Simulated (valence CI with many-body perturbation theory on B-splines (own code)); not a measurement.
E1 line list for Cn XCIX

Calculated by valence CI with perturbative core correlation (CI+MBPT): four valence electrons over a frozen Dirac-Fock core [Ne], a basis of 11 s, 11 p, 9 d, 7 f, 5 g, 2 h, 1 i functions for each j, with the one-electron correlation potential Σ1 (screened to all orders), the two-electron term Σ2, the three-electron term Σ3, Breit, model QED; selected single and double excitations, second order for the rest (own B-spline code, finite nucleus).

The last digits are not significant, and no measured levels were compared; by estimate large intervals hold to a few tenths of a per cent, small ones and those within an open d or f shell to about a per cent. The start configuration was taken from a lighter ion of the sequence.

Lines 1 to 50 of 260 in falling wavelength, among levels below 7523.1 eV, chosen from the strongest by gf and those to the six lowest levels. Wavelengths and rates use the calculated energies. Electric multipoles are in the length gauge, E1 and E2 with the static RPA response of the core. Weak lines are less certain than strong ones. Lines between different terms over intervals too small for the method are left out, as are lines whose strength nearly cancels. The highest levels of a list are the least certain.

Levels are named by their leading jj configuration (3d3/2^4 stands for four electrons in 3d with j = 3/2), which in mixed levels can hold well under half, so a name can repeat and another be missing. Letters in brackets count levels of one name in rising energy.

```
λ vac (Å)                           Upper                           Lower   A (s⁻¹)  S (a.u.) with core polarisation  S without
    45.38      (3s 3p1/2 3p3/2 3d3/2) J=4          (3s^2 3p3/2 3d3/2) J=3  2.55e+10                         1.06e-02   1.07e-02
    41.45  (3s 3p1/2 3p3/2 3d5/2) J=4 [b]          (3s^2 3p3/2 3d5/2) J=3  1.61e+10                         5.10e-03   5.16e-03
    40.20      (3s 3p1/2 3p3/2 3d5/2) J=5          (3s^2 3p3/2 3d5/2) J=4  5.00e+10                         1.76e-02   1.78e-02
    39.72          (3s 3p1/2 3p3/2^2) J=3              (3s^2 3p3/2^2) J=2  4.36e+10                         9.44e-03   9.55e-03
    39.17  (3s 3p1/2 3p3/2 3d5/2) J=4 [c]          (3s^2 3p3/2 3d5/2) J=3  3.78e+10                         1.01e-02   1.02e-02
    38.99          (3s 3p1/2^2 3p3/2) J=2          (3s^2 3p1/2 3p3/2) J=2  3.31e+10                         4.84e-03   4.90e-03
    38.69  (3s 3p1/2 3p3/2 3d5/2) J=3 [b]          (3s^2 3p3/2 3d5/2) J=2  5.30e+10                         1.06e-02   1.07e-02
    38.07  (3s 3p1/2 3p3/2 3d3/2) J=3 [c]          (3s^2 3p3/2 3d3/2) J=3  5.62e+10                         1.07e-02   1.08e-02
    37.92          (3s 3p1/2^2 3d5/2) J=3          (3s^2 3p1/2 3d5/2) J=3  4.58e+10                         8.63e-03   8.73e-03
    37.54       (3p1/2^2 3p3/2 3d3/2) J=1  (3s 3p1/2 3p3/2 3d3/2) J=1 [c]  6.42e+10                         5.03e-03   5.09e-03
    37.49          (3s 3p1/2^2 3p3/2) J=2          (3s^2 3p1/2 3p3/2) J=1  4.66e+10                         6.06e-03   6.14e-03
    37.34          (3s 3p1/2^2 3d5/2) J=3          (3s^2 3p1/2 3d5/2) J=2  6.96e+10                         1.25e-02   1.26e-02
    36.92           (3p1/2^2 3p3/2^2) J=2      (3s 3p1/2 3p3/2^2) J=1 [a]  4.01e+10                         4.98e-03   5.03e-03
    36.89  (3s 3p1/2 3p3/2 3d5/2) J=2 [b]          (3s^2 3p3/2 3d5/2) J=2  4.69e+10                         5.81e-03   5.88e-03
    36.69       (3p1/2^2 3p3/2 3d3/2) J=2  (3s 3p1/2 3p3/2 3d3/2) J=3 [b]  4.53e+10                         5.53e-03   5.59e-03
    36.43          (3s 3p1/2^2 3d3/2) J=1          (3s^2 3p1/2 3d3/2) J=2  8.91e+10                         6.38e-03   6.45e-03
    36.34       (3p1/2^2 3p3/2 3d3/2) J=3  (3s 3p1/2 3p3/2 3d3/2) J=2 [c]  3.02e+10                         5.01e-03   5.06e-03
    36.28  (3s 3p1/2 3p3/2 3d5/2) J=2 [c]          (3s^2 3p3/2 3d5/2) J=3  4.73e+10                         5.57e-03   5.63e-03
    36.26           (3p1/2^2 3p3/2^2) J=2      (3s 3p1/2 3p3/2^2) J=2 [b]  4.45e+10                         5.24e-03   5.30e-03
    36.14  (3s 3p1/2 3p3/2 3d5/2) J=2 [d]          (3s^2 3p3/2 3d5/2) J=1  3.77e+10                         4.38e-03   4.43e-03
    35.97  (3s 3p1/2 3p3/2 3d5/2) J=3 [d]          (3s^2 3p3/2 3d5/2) J=3  5.34e+10                         8.58e-03   8.68e-03
    35.93      (3s 3p1/2 3p3/2^2) J=2 [b]              (3s^2 3p3/2^2) J=2  6.83e+10                         7.82e-03   7.91e-03
    35.73          (3s 3p1/2^2 3d3/2) J=1          (3s 3p1/2^2 3p3/2) J=1  3.89e+10                         2.63e-03   2.66e-03
    35.61  (3s 3p1/2 3p3/2 3d5/2) J=4 [b]          (3s^2 3p3/2 3d5/2) J=4  2.97e+10                         5.96e-03   6.03e-03
    35.09       (3p1/2^2 3p3/2 3d3/2) J=3  (3s 3p1/2 3p3/2 3d3/2) J=3 [c]  7.20e+10                         1.07e-02   1.09e-02
    35.08          (3s 3p1/2^2 3p3/2) J=1          (3s^2 3p1/2 3p3/2) J=2  9.88e+10                         6.32e-03   6.39e-03
    35.04          (3s 3p1/2^2 3d5/2) J=2          (3s^2 3p1/2 3d5/2) J=3  1.05e+11                         1.11e-02   1.12e-02
    34.99          (3s 3p1/2^2 3d3/2) J=2          (3s^2 3p1/2 3d3/2) J=2  8.02e+10                         8.48e-03   8.57e-03
    34.82       (3p1/2^2 3p3/2 3d3/2) J=2  (3s 3p1/2 3p3/2 3d3/2) J=2 [b]  7.73e+10                         8.05e-03   8.14e-03
    34.44  (3s 3p1/2 3p3/2 3d3/2) J=2 [b]      (3s 3p1/2 3p3/2^2) J=2 [b]  6.70e+10                         6.76e-03   6.83e-03
    34.44          (3s^2 3p1/2 3d3/2) J=2          (3s^2 3p1/2 3p3/2) J=2  3.30e+10                         3.33e-03   3.36e-03
    34.35          (3s 3p1/2^2 3d3/2) J=2          (3s 3p1/2^2 3p3/2) J=1  2.86e+10                         2.86e-03   2.89e-03
    34.16           (3p1/2^2 3d3/2^2) J=2       (3p1/2^2 3p3/2 3d3/2) J=1  4.82e+10                         4.74e-03   4.78e-03
    34.13  (3s 3p1/2 3p3/2 3d5/2) J=3 [c]          (3s^2 3p3/2 3d5/2) J=4  7.74e+10                         1.06e-02   1.08e-02
    34.11           (3p1/2^2 3p3/2^2) J=0      (3s 3p1/2 3p3/2^2) J=1 [a]  2.07e+11                         4.05e-03   4.10e-03
    34.03      (3s 3p1/2 3d3/2^2) J=2 [a]  (3s 3p1/2 3p3/2 3d3/2) J=3 [a]  4.61e+10                         4.48e-03   4.53e-03
    33.91  (3s 3p1/2 3p3/2 3d5/2) J=4 [c]          (3s^2 3p3/2 3d5/2) J=4  4.12e+10                         7.14e-03   7.22e-03
    33.87          (3s 3p1/2^2 3p3/2) J=1          (3s^2 3p1/2 3p3/2) J=1  4.26e+10                         2.45e-03   2.47e-03
    33.44           (3p1/2^2 3d3/2^2) J=2       (3p1/2^2 3p3/2 3d3/2) J=2  1.11e+11                         1.03e-02   1.04e-02
    33.28  (3s 3p1/2 3p3/2 3d3/2) J=2 [d]          (3s^2 3p3/2 3d3/2) J=3  6.40e+10                         5.82e-03   5.88e-03
    33.27          (3s^2 3p1/2 3d3/2) J=2          (3s^2 3p1/2 3p3/2) J=1  3.11e+07                         2.83e-06   2.78e-06
    33.16          (3s 3p1/2 3d3/2^2) J=3      (3s 3p1/2 3p3/2 3d3/2) J=4  1.11e+11                         1.39e-02   1.41e-02
    33.15           (3p1/2^2 3d3/2^2) J=2          (3s 3p1/2 3d3/2^2) J=3  1.82e+11                         1.64e-02   1.66e-02
    33.13       (3p1/2^2 3p3/2 3d3/2) J=2           (3p1/2^2 3p3/2^2) J=2  4.74e+10                         4.25e-03   4.29e-03
    33.08           (3p1/2^2 3p3/2^2) J=2          (3s 3p1/2 3p3/2^2) J=3  1.65e+11                         1.47e-02   1.49e-02
    32.45       (3p1/2^2 3p3/2 3d3/2) J=1           (3p1/2^2 3p3/2^2) J=2  1.76e+11                         8.91e-03   9.00e-03
    32.42          (3s 3p1/2^2 3d3/2) J=1          (3s 3p1/2^2 3p3/2) J=2  1.95e+10                         9.83e-04   9.93e-04
    31.28          (3s 3p1/2^2 3d3/2) J=2          (3s 3p1/2^2 3p3/2) J=2  1.84e+10                         1.39e-03   1.40e-03
    30.55       (3p1/2^2 3p3/2 3d3/2) J=3      (3s 3p1/2 3p3/2 3d3/2) J=4  7.64e+10                         7.53e-03   7.62e-03
    30.47       (3p1/2^2 3p3/2 3d3/2) J=2  (3s 3p1/2 3p3/2 3d3/2) J=3 [a]  7.41e+10                         5.17e-03   5.23e-03
```

Timing: the calculation behind this took 3.1 min on one thread of Arm Neoverse V2. The host was shared with other jobs.
